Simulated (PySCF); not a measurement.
Atom-mapped SMILES (the numbers label the heavy atoms): `[O:1]=[P:2]1([CH2:3][OH:4])[CH2:5][CH2:6][S:7][CH2:8][CH2:9]1`; H(Xn) means a hydrogen on atom n.

[PySCF: geometry from PBE0-D3(BJ)/def2-SVP; shielding tensors at B97-2/pcSseg-1 (GIAO); no relativistic terms; in vacuum; single conformer; averaged over atoms made equivalent by symmetry, fast rotation or ring inversion]

Predict the 2D correlation tables (HSQC, COSY, HMBC).

## Answers



HSQC (one-bond C–H):
```
                  δH            δC
3.42 (Ha(C6)/Hb(C8))  29.5 (C6/C8)
        3.39 (H(C3))     60.2 (C3)
2.41 (Hb(C6)/Ha(C8))  29.5 (C6/C8)
1.83 (Hb(C5)/Ha(C9))  30.3 (C5/C9)
1.22 (Ha(C5)/Hb(C9))  30.3 (C5/C9)
```

COSY cross peaks (H two or three bonds apart, from the bond graph; peaks can be absent where the dihedral angle is near 90°):
```
                  δH                    δH
3.42 (Ha(C6)/Hb(C8))  2.41 (Hb(C6)/Ha(C8))
3.42 (Ha(C6)/Hb(C8))  1.83 (Hb(C5)/Ha(C9))
3.42 (Ha(C6)/Hb(C8))  1.22 (Ha(C5)/Hb(C9))
2.41 (Hb(C6)/Ha(C8))  1.83 (Hb(C5)/Ha(C9))
2.41 (Hb(C6)/Ha(C8))  1.22 (Ha(C5)/Hb(C9))
1.83 (Hb(C5)/Ha(C9))  1.22 (Ha(C5)/Hb(C9))
```

HMBC (two and three bonds, from the bond graph):
```
                  δH                                     δC
3.42 (Ha(C6)/Hb(C8))             30.3 (C5/C9), 29.5 (C6/C8)
        3.39 (H(C3))                           30.3 (C5/C9)
2.41 (Hb(C6)/Ha(C8))             30.3 (C5/C9), 29.5 (C6/C8)
1.83 (Hb(C5)/Ha(C9))  60.2 (C3), 30.3 (C5/C9), 29.5 (C6/C8)
1.22 (Ha(C5)/Hb(C9))  60.2 (C3), 30.3 (C5/C9), 29.5 (C6/C8)
```

Scale: 1H and 13C against TMS (reference shieldings calculated alike).

Exchangeable OH/NH protons stand at their gas-phase positions; hydrogen bonding in a real sample shifts them, mostly to higher δ. Shifts are as computed. Against solution values, carbons near 30 ppm lie about +1 ppm off and those near 130 ppm about +2 ppm. Of 1211 compounds with measured shifts, 218 miss one by over three times the rms of a fit or turn the order of signals round; such compounds aren't used in these exercises.

Time and hardware: the B97-2/pcSseg-1 NMR shielding run behind this (20 atoms in its input) took 76 s on one thread (processor not recorded).
